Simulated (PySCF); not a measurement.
Several orderings of computed values.

All species are isolated and taken at one optimised geometry, non-relativistic unless stated; the electronic structure was computed with PySCF and density fitting.

Dipoles, sizes and rotational constants follow the conformer. The torsions of the flexible species, by atom-mapped SMILES:
- `[CH2:1]=[CH:2][P@H+:3](/[CH:4]=[CH:5]\[CH3:6])[CH2:7][PH2:8]`: C1–C2–P3–C4 136°, C2–P3–C4–C5 -69°, C2–P3–C7–P8 164°, H–P8–C7–P3 74°, H–P8–C7–P3 167°
- `[CH2:1]=[CH:2][SiH2:3][CH2:4][N:5]([SiH3:6])[C:7]1=[CH:8][CH2:9]1`: C1–C2–Si3–C4 119°, C2–Si3–C4–N5 172°, Si3–C4–N5–Si6 95°, C4–N5–C7–C8 -5°
- `[CH3:1][C:2]1=[C:3]([CH2:4][CH2:5][OH:6])[SiH2:7][SiH2:8]1`: C2–C3–C4–C5 -153°, C3–C4–C5–O6 -54°, H–O6–C5–C4 -58°
- `[CH3:1][O:2][C:3](=[O:4])[c:5]1[cH:6][o:7][c:8]([C:9](=[O:10])[Cl:11])[cH:12]1`: C1–O2–C3–O4 0°, O2–C3–C5–C6 180°, O7–C8–C9–O10 180°
- `[CH2:1]=[CH:2][C@@H:3]1[CH2:4][P@@H+:5]([CH:6]=[CH2:7])[C@@H:8]1[CH:9]=[CH2:10]`: C1–C2–C3–C4 -128°, C4–P5–C6–C7 -131°, P5–C8–C9–C10 20°
- `[CH2:1]=[CH:2][c:3]1[cH:4][cH:5][cH:6][cH:7][c:8]1[CH2:9][NH2:10]`: C1–C2–C3–C4 -37°, C7–C8–C9–N10 110°, H–N10–C9–C8 60°, H–N10–C9–C8 -58°

The conformers of `CCCOP(=O)(OC)OC` aren't listed.

(1) Rank by HOMO–LUMO gap, highest first (PBE0/pcSseg-1 at GFN2-xTB geometries).
A. `COC(=O)c1coc(C(=O)Cl)c1`
B. `CC1=C(CCO)[SiH2][SiH2]1`
C. `CCCOP(=O)(OC)OC`
D. `C1(N(C[SiH2]C=C)[SiH3])CC=1`
E. `Fc1ccnc(F)c1`
F. `C=C[C@@H]1C[P@@H+](C=C)[C@@H]1C=C`
G. `C([P@H+](/C=C\C)CP)=C`
H. `Fc1cncc(F)c1`

(2) Rank by dipole moment, highest first (PBE0/pcSseg-1 at GFN2-xTB geometries).
A. `c1(cncc(c1)F)F`
B. `C=CC1=CC=CC=C1CN`
C. `CC1=C(CCO)[SiH2][SiH2]1`
D. `COC(=O)c1coc(C(=O)Cl)c1`
E. `FC1=CC(F)=NC=C1`

(3) By how much do the two ends of that ranking differ?

(4) Rank by smallest rotational constant, lowest first (GFN2-xTB).
A. `C(=C/C)/[P@@H+](C=C)CP`
B. `Fc1ccnc(F)c1`
C. `CC1=C(CCO)[SiH2][SiH2]1`
D. `C=C[SiH2]CN([SiH3])C1=CC1`
E. `[CH2+][C]=C=O` [radical]
F. `O=C(c1cc(C(OC)=O)co1)Cl`
G. `C=C[P@@H+]1C[C@H]([C@H]1C=C)C=C`

(5) Rank by HOMO energy, lowest first (PBE0/pcSseg-1 at GFN2-xTB geometries).
A. `CC1=C(CCO)[SiH2][SiH2]1`
B. `C=C[P@H+](/C=C\C)CP`
C. `Fc1ccnc(c1)F`
D. `COC(=O)c1coc(C(=O)Cl)c1`
E. `C(=C)c1ccccc1CN`
F. `FC1=CN=CC(F)=C1`
G. `O(C)P(OCCC)(OC)=O`

(6) Give the two extremes of that set in hartree.

Answers

(1) C (9.65 eV), B (7.08 eV), E (6.93 eV), H (6.49 eV), G (6.12 eV), A (5.57 eV), F (5.44 eV), D (5.25 eV).

(2) D (3.37 D), C (2.62 D), E (2.04 D), B (1.24 D), A (0.88 D).

(3) By 2.49 D, between `COC(=O)c1coc(C(=O)Cl)c1` and `Fc1cncc(F)c1`.

(4) F (0.316 GHz), D (0.495 GHz), G (0.617 GHz), C (0.745 GHz), A (0.816 GHz), B (1.234 GHz), E (4.160 GHz).

(5) B (-11.46 eV), G (-8.46 eV), C (-8.09 eV), D (-7.93 eV), F (-7.83 eV), A (-7.15 eV), E (-6.60 eV).

(6) `C=C[P@H+](/C=C\C)CP`: -0.421 Eh; `C=Cc1ccccc1CN`: -0.243 Eh.

Run times: 10 timed runs behind this (inputs of 6 to 24 atoms) took 16 to 75 s of wall time each (median 44 s), on one thread of various AMD EPYC, Arm Neoverse and Intel Xeon processors (where recorded). Some hosts were shared with other jobs, which can slow a run.
